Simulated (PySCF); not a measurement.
## MP2, SCS-MP2 and SOS-MP2 from spin components

System: CS2 (SMILES S=C=S), singlet, at a GFN2-xTB geometry. Level: MP2/6-31G* (PySCF). Sums are taken with unrounded values, so a last digit can differ.

Input for PySCF:
```python
from pyscf import gto, scf, mp

mol = gto.Mole()
mol.atom = '''
    S    -0.000000   -0.000000   -1.550125
    C     0.000000    0.000000    0.000000
    S     0.000000    0.000000    1.550125
'''
mol.basis = '6-31g*'
mol.charge = 0
mol.spin = 0
mol.verbose = 4
mol.build()

mf = scf.RHF(mol)
mf.kernel()

pt = mp.MP2(mf)
pt.kernel()
print('E(MP2) = %.10f' % pt.e_tot)
```

It gave an SCF energy of -832.881499 Eh, a same-spin correlation energy of -0.109319 Eh and an opposite-spin one of -0.283386 Eh.

Work out the MP2, SCS-MP2 (6/5 and 1/3) and SOS-MP2 (1.3 and 0) correlation and total energies.

MP2: -0.283386 + (-0.109319) = -0.392704 Eh, total -833.274204 Eh, as the program printed. SCS-MP2: 1.2 × (-0.283386) + (-0.109319)/3 = -0.376502 Eh, total -833.258002 Eh. SOS-MP2: 1.3 × (-0.283386) = -0.368402 Eh, total -833.249901 Eh. Opposite spins carry 72 % of the MP2 correlation; same-spin pairs are already kept apart by exchange.
